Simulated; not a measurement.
Reaction (ligand exchange at a B–N bond): `B[NH][GeH]([CH3])[F]` + `OB[SiH3]` → `BOB[SiH3]` + `[CH3][GeH]([NH2])[F]`

Computed with an electronic-structure code on PBE0-D4/def2-TZVP structures; ΔE is electronic, products minus reactants. CBS: MP2 limit from def2 TZ/QZ plus the TZ coupled-cluster correction, frozen cores. DFT in def2-TZVPP. For Ge outer-core shells are correlated without core-valence functions, which leaves a few kJ/mol of doubt a bond. Scalar relativity is left out up to krypton. One conformer a species, not always the lowest.

CCSD(T)/CBS gives +0.34 eV.

Question: Another level gave +0.36 eV. Which?
A. BHLYP/def2-TZVPP
B. BLYP/def2-TZVPP
C. LDA (SPW92)/def2-TZVPP
D. PBE/def2-TZVPP

Answer: B. BLYP 0.36, LDA (SPW92) 0.49, PBE 0.43, BHLYP 0.27 eV.

Largest T1 diagnostic among the species: 0.014.

From PBE to PBE0 (25 % exact exchange), in def2-TZVPP and without D4, ΔE moves by −0.05 eV. At CCSD(T), def2-SVP lies +0.10 eV from the extrapolated value and def2-TZVPP +0.03 eV. In def2-TZVPP, CCSD(T) changes the Hartree–Fock value by +0.21 eV (the triples alone add +0.03 eV) and MP2 changes it by +0.21 eV.

CCSD(T)/CBS has its own doubt, a few kJ/mol and more with outer-core shells, so smaller differences from it don't rank the levels.

Wall times of runs on species here (8 to 12 atoms): PBE0-D4/def2-TZVPP single point (4 runs), 1.9 to 4.1 s each; CCSD(T)/def2-TZVPP single point (4 runs), 23 s to 5.2 min each. They ran on 2 to 4 threads of Arm Neoverse V1 or virtual AMD Turin. The hosts were shared with other jobs. The program was a development build.
